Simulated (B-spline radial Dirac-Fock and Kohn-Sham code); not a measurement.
# Sg⁴⁺: input and output of one calculation

ΔSCF core binding energies without Breit or QED terms, calculated with a B-spline atomic structure program. Keys: rel is the Hamiltonian (dirac, or spin-free x2c and nr, where L3 and M5 stand for the whole 2p and 3d shells), method is hf or an exchange,correlation pair (spin-unpolarised, also for the hole states), nuc the nuclear model, radius_factor scales its radius, rmax is the box in bohr, h the logarithmic mesh step, order the B-spline order, points the quadrature points per cell, c_factor scales the speed of light, and damp, ndamp, maxit and tol steer the iteration. The run stops when the commutator error falls below 10·tol·max(1, Z/10), or the numerical noise floor, and the energy has settled to about 1e-8 Ha; the virial ratio is −V/T.

Input (task.json):

```json
{"items": [{"Z": 106, "q": 4, "cfg": [[1, 0, 2], [2, 0, 2], [2, 1, 6], [3, 0, 2], [3, 1, 6], [3, 2, 10], [4, 0, 2], [4, 1, 6], [4, 2, 10], [4, 3, 14], [5, 0, 2], [5, 1, 6], [5, 2, 10], [5, 3, 14], [6, 0, 2], [6, 1, 6], [6, 2, 2]], "A": 269, "rrms": 5.9666, "do": "settings", "holes": ["K", "L3", "M5"],
  "settings": [{"rel": "dirac", "method": "hf", "nuc": "fermi", "radius_factor": 1.0, "rmax": 45.0, "h": 0.3, "order": 7, "points": 10, "c_factor": 1.0, "maxit": 60, "damp": 0.5, "ndamp": 3, "tol": 1e-08}]}]}
```

Command: `python xray2_run.py task.json out`

Ground-state iterations:

```
iter   energy (Ha)        error
   1   -40713.03201137  6.86e+00
   2   -40720.05485991  3.43e-01
   3   -40720.72027374  1.51e-01
   4   -40720.77704557  6.36e-02
   5   -40720.78487449  1.44e-02
   6   -40720.78556640  1.18e-03
   7   -40720.78557423  2.75e-04
   8   -40720.78557521  1.14e-04
   9   -40720.78557535  1.68e-05
  10   -40720.78557535  1.79e-06
  11   -40720.78557535  2.22e-07
```

The ground state converged in 11 iterations, with total energy -40720.78558 Ha, virial ratio 1.74210 and highest orbital energy -44.51 eV. ΔSCF binding energies: K (1s) 166014.6 eV, L3 (2p3/2) 24061.3 eV, M5 (3d5/2) 5353.8 eV.
